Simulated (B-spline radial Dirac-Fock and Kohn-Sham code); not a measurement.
# Magnetic form factor of the 6d shell of Md³⁺

System: the Md³⁺ ion, [Rn] 5f10 6d2 (not the ground configuration).

Model: relativistic Hartree-Fock (Dirac-Fock) wave functions, averaged over the configuration. Program: a B-spline atomic structure program. ⟨j_K⟩ is the integral of the 6d radial density with the spherical Bessel function j_K(4πsr), s = sin θ/λ.

```tsv
s (Å⁻¹)	⟨j0⟩	⟨j2⟩	⟨j4⟩
0	1.0000	0.0000	0.0000
0.05	0.9078	0.0362	0.0005
0.1	0.6761	0.1197	0.0070
0.15	0.4045	0.1982	0.0267
0.2	0.1794	0.2339	0.0582
0.25	0.0371	0.2213	0.0910
0.3	-0.0291	0.1772	0.1143
0.35	-0.0446	0.1230	0.1228
0.4	-0.0343	0.0735	0.1175
0.45	-0.0157	0.0358	0.1027
0.5	0.0019	0.0110	0.0830
0.6	0.0217	-0.0082	0.0439
0.7	0.0227	-0.0056	0.0163
0.8	0.0151	0.0027	0.0021
0.9	0.0065	0.0091	-0.0025
1	0.0004	0.0118	-0.0016
1.1	-0.0024	0.0113	0.0012
1.2	-0.0028	0.0090	0.0041
1.4	0.0000	0.0033	0.0071
1.6	0.0029	-0.0001	0.0063
```

Radial moments of the shell: ⟨r²⟩ = 5.236, ⟨r⁴⟩ = 43.01, ⟨r⁶⟩ = 521.3 in powers of bohr.

Values without a named source are computed, but for edge energies of neutral atoms, which are taken from tables.
